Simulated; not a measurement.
Q: These are the eigenvalues of the occupied orbitals of an atom or ion with whole-number occupations (Ry). Method: Dirac Kohn-Sham, BLYP, spin-unpolarised, spherical densities, point nucleus; computed with a radial shooting solver on a logarithmic mesh with Libxc functionals.

orbital  eigenvalue
1s1/2     -9214.802
2s1/2     -1743.623
2p1/2     -1682.505
2p3/2     -1351.754
3s1/2     -446.0462
3p1/2     -418.3809
3p3/2     -341.5193
3d3/2     -298.5026
3d5/2     -283.2116
4s1/2     -117.1662
4p1/2     -104.6079
4p3/2     -84.24184
4d3/2     -64.49097
4d5/2     -60.79024
4f5/2     -34.79100
4f7/2     -33.80006
5s1/2     -27.84659
5p1/2     -22.85772
5p3/2     -17.84187
5d3/2     -10.57762
5d5/2      -9.83056
6s1/2      -5.65266
6p1/2      -4.17996
6p3/2      -3.34632
5f5/2      -2.16453

Which element is it, and in what charge state? The configuration may be excited. Open shells, if any, fill j = l - 1/2 first.

A: Z = 95, americium, charge +3: Am3+ in [Rn] 5f6. The list shows which subshells hold electrons but not how many an open one holds; the 1s level, -4607.4 hartree, gives Z - s = 96.0 by -(Z - s)^2/2, which with screening and relativity narrows Z to a few neighbours, and the depths of the outer levels then fix element, charge and occupations together.

Time and hardware: the run behind this took 0.23 s (wall time) on one thread of Arm Neoverse V2. The host was shared, so the time is rough.
